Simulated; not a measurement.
Input file for CBCl$_{2}$NO (`O=C=NB(Cl)Cl`):

```yaml
crystal:
  periodic: [false, false, false]
  atoms:
    - {symbol: O, position_ang: [0.550449, -2.627440, 0.126891]}
    - {symbol: C, position_ang: [0.411408, -1.482115, 0.211951]}
    - {symbol: N, position_ang: [0.319440, -0.294839, 0.376334]}
    - {symbol: B, position_ang: [-0.199103, 0.931114, -0.071558]}
    - {symbol: Cl, position_ang: [-1.197382, 1.021108, -1.505806]}
    - {symbol: Cl, position_ang: [0.157386, 2.388072, 0.815888]}
basis:
  gaussian: {orbitals: def2-SVP}
correlation: {method: ccsd_t}
```

```sh
$ dft run in.yaml --threads 4 --pin off --events-out ev --progress --plain --max-ram 10444MiB
```

The program prints (abridged):

```
Functional definition: HF
878 factors; integrals over basis functions are off by at most 1.2e-3 eV
mean field evaluation 1: about -30216.3329 eV, gradient 3.6e1 eV
mean field evaluation 2: about -30216.9832 eV, gradient 3.8e1 eV
mean field evaluation 4: about -30219.9821 eV, gradient 4.0e0 eV
mean field evaluation 8: about -30220.0518 eV, gradient 5.7e-1 eV
mean field -30220.05272454 eV, -1110.5664537393 hartree, gradient 7.7e-6 eV, S^2 0.000000; 0 other end points of the search recorded, 0 dependent functions left out
14 core orbitals not correlated: weight in the atoms' cores, before any rotation towards them, 1.000 or more for the frozen orbitals, at most 0.000 for the correlated occupied ones
reference -30220.05272454 eV, -1110.5664537393 hartree; 16, 16 occupied and 62, 62 virtual orbitals, 878 factors
second order -21.71826221 eV of doubles, -0.00000000 eV of singles
cycle   1  -21.60419202 eV  change    1.1e-1 eV  update   1.3e-1
cycle   2  -22.19833654 eV  change   -5.9e-1 eV  update   4.2e-2
cycle   3  -22.34124096 eV  change   -1.4e-1 eV  update   2.0e-2
cycle   4  -22.33534608 eV  change    5.9e-3 eV  update   5.0e-3
cycle   5  -22.33076567 eV  change    4.6e-3 eV  update   2.1e-3
cycle   6  -22.33094643 eV  change   -1.8e-4 eV  update   6.5e-4
cycle   7  -22.33081803 eV  change    1.3e-4 eV  update   2.5e-4
cycle   8  -22.33068555 eV  change    1.3e-4 eV  update   8.9e-5
cycle   9  -22.33071958 eV  change   -3.4e-5 eV  update   4.1e-5
cycle  10  -22.33073792 eV  change   -1.8e-5 eV  update   1.7e-5
perturbative correction -0.79427620 eV, -0.0291891119 hartree
Total energy: -30243.17773866 eV, -1111.4162823335 hartree
```

It took 2.4 s on 4 threads of an Arm Neoverse V2 on a shared host, with 0.39 GiB of host memory at the peak.

Correlation energy per correlated electron: -0.723 eV. T1 diagnostic: 0.0159.
